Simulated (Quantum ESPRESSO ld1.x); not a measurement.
Input (ld1.x (Quantum ESPRESSO 7.5)):

```
 &input
    zed=96.0,
    iswitch=1,
    rel=1,
    dft='RXC-VWN',
    config='[Rn] 5f7 7d1',
    verbosity='high',
    prefix='ld1',
    max_out_wfc=37,
    file_charge='ld1.rho',
 /
```

It prints (banner and zero overlaps left out):

```
     Program LD1 v.7.5 starts

     --------------------------- All-electron run ----------------------------

     scalar relativistic calculation

     atomic number is 96.00
     dft =RXC-VWN   lsd =0 sic =0 latt =0  beta=0.20 tr2=1.0E-14
     Exchange-correlation= RXC-VWN
                           (   3   2   0   0   0   0   0)
     mesh =2147 r(mesh) =  99.84828 a.u. xmin = -8.00 dx = 0.00800
     1 Ry =  13.60569312 eV, c = 137.03599908

     n l     nl                  e(Ry)          e(Ha)          e(eV)
     1 0     1S 1( 2.00)   -9407.765470670   -4703.882735335-127999.1699670
     2 0     2S 1( 2.00)   -1790.714123345    -895.357061672 -24363.9068332
     2 1     2P 1( 6.00)   -1465.816191568    -732.908095784 -19943.4452772
     3 0     3S 1( 2.00)    -459.899739017    -229.949869509  -6257.2547164
     3 1     3P 1( 6.00)    -370.579642528    -185.289821264  -5041.9928939
     4 0     4S 1( 2.00)    -121.300616287     -60.650308144  -1650.3789608
     4 1     4P 1( 6.00)     -92.151338300     -46.075669150  -1253.7828298
     3 2     3D 1(10.00)    -298.416963682    -149.208481841  -4060.1696306
     5 0     5S 1( 2.00)     -28.764494884     -14.382247442   -391.3608902
     5 1     5P 1( 6.00)     -19.513801790      -9.756900895   -265.4987988
     4 2     4D 1(10.00)     -64.653912106     -32.326956053   -879.6612873
     6 0     6S 1( 2.00)      -5.507814505      -2.753907253    -74.9376339
     5 2     5D 1(10.00)     -10.283946837      -5.141973419   -139.9202248
     4 3     4F 1(14.00)     -36.016777840     -18.008388920   -490.0332266
     6 1     6P 1( 6.00)      -3.286915056      -1.643457528    -44.7207576
     5 3     5F 1( 7.00)      -1.908589855      -0.954294928    -25.9676879
     7 2     7D 1( 1.00)      -0.560633470      -0.280316735     -7.6278069

     final scf error:  6.9E-15 reached in  36 iterations

     Etot =  -62265.464929 Ry,  -31132.732465 Ha, -847164.807990 eV

     Ekin =   74459.752119 Ry,   37229.876060 Ha, 1013076.537351 eV
     Encl = -158777.964450 Ry,  -79388.982225 Ha,-2160284.258997 eV
     Eh   =   22893.579815 Ry,   11446.789907 Ha,  311483.021447 eV
     Exc  =    -840.832414 Ry,    -420.416207 Ha,  -11440.107792 eV
```

Run on one thread of a shared host, so times are rough (Intel(R) Xeon(R) Processor @ 2.60GHz): 0.88 s of CPU time, 0.92 s wall, 36 iterations on 2147 mesh points.
